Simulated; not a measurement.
`CBC=O` + `[CH3][AlH][AlH][F]` → `C[BH][AlH][F]` + `[CH3][AlH][CH]=O`  (redistribution)

Isolated molecules relaxed with PBE0-D4/def2-TZVP; ΔE leaves out vibrations. CCSD(T)/CBS adds triple-zeta CCSD(T) − MP2 to the extrapolated MP2 energy (def2 sets, frozen cores). DFT in def2-TZVPP. HSE06 is defined as in plane-wave codes. One conformer a species, not always the lowest.

```tsv
level	ΔE (kcal/mol)
BLYP-D4	12.1
HSE06-D4	14.1
CAM-B3LYP-D4	12.2
r2SCAN	13.6
HSE06	14.3
HF/def2-TZVPP	13.6
SCS-MP2/def2-TZVPP	11.9
MP2/CBS(def2)	11.7
```

**Question.** What does CCSD(T)/CBS give? (Estimate.)

**Answer.** The calculation gave: +12.1 kcal/mol. The listed levels differ from it by 0.0, 2.0, 0.1, 1.5, 2.2, 1.5, -0.2, -0.4 kcal/mol.

Largest T1 diagnostic among the species: 0.016.

Leaving LDA and LC-ωPBE aside and taking each functional with its dispersion term where it has one, the values, not all of them listed here, spread over 3.8 kcal/mol, from ωB97M-V to PBE-D4. LDA lies +0.9 kcal/mol from PBE without D4. In def2-TZVPP, CCSD(T) changes the Hartree–Fock value by −1.2 kcal/mol (the triples alone add −0.1 kcal/mol) and MP2 changes it by −1.6 kcal/mol.

CCSD(T)/CBS has its own doubt, a few kJ/mol and more with outer-core shells, so smaller differences from it don't rank the levels.

Wall-clock times of runs on species here (9 atoms): BLYP-D4/def2-TZVPP single point (4 runs), 1.9 to 4.6 s each; PBE0-D4/def2-TZVP vibrational analysis (4 runs), 88 s to 5.1 min each. They ran on 2 threads of various AMD EPYC and Arm Neoverse processors. The hosts were shared with other jobs. The program was a development build.
